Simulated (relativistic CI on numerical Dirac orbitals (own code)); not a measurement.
**Ra⁵⁶⁺: sensitivity of the levels to the model**

Base calculation: Dirac-Coulomb-Breit CI, separate exchange-only KLI orbitals for each configuration, QED by a radiative potential, unscaled Slater integrals.

Configuration list (outside the closed core [Ar] 3d10): 4s2.4p2, 4s.4p3, 4s2.4p.4d, 4p4, 4s2.4d2, 4s2.4p.4f, 4s.4p2.4d, 4s2.4f2, 4s.4p2.4f, 4p2.4d2, 4s2.4d.4f, 4p3.4d, 4s.4p.4d2, 4p2.4f2, 4p3.4f, 4s.4p.4d.4f. Levels of other configurations are missing.

The lowest level and the first level of each name with at least 55 % of one term (blank where a level has no safe partner in the second run):

```tsv
Level	Base (eV)	Shift (eV)
4s2.4p2 3P_0	0.000	0.000
4s2.4p2 3P_1	238.491	+0.005
4s2.4p2 1D_2	244.064	+0.005
4s2.4p.4d 3F°_2	442.139	-0.013
4s2.4p2 3P_2	486.844	+0.010
4s2.4p2 1S_0	498.875	+0.009
4s.4p3 3D°_3	618.440	+0.057
4s.4p3 3P°_0	625.951	+0.055
4s.4p3 1D°_2	638.399	+0.051
4s2.4p.4d 3P°_0	704.967	-0.015
4s2.4p.4f 3G_3	725.535	-0.207
4s2.4p.4d 3F°_4	738.940	-0.024
4s2.4p.4d 3D°_3	762.699	-0.019
4s2.4p.4d 1P°_1	766.647	-0.017
```

At this charge energies of transitions that change n are usually good to better than 1 %, and those within a shell (Δn = 0) to a few per cent.

Question: One thing was changed in a second run, which moved the levels as shown. Which?
A. configuration mixing switched off
B. QED terms removed
C. one mean potential for all configurations
D. Breit term removed

Answer: C. One mean potential for all configurations. One potential for all configurations removes the relaxation of the orbitals, which moves whole configurations and changes the integrals a little.

LS names give the leading component of a level, which can be under half, so a name can repeat, a term be missing and a line seem to break the LS rules.

Timing: of two timed runs behind this, the shorter took 0.43 s of wall time and the longer 0.7 s, on one thread (processor not recorded).
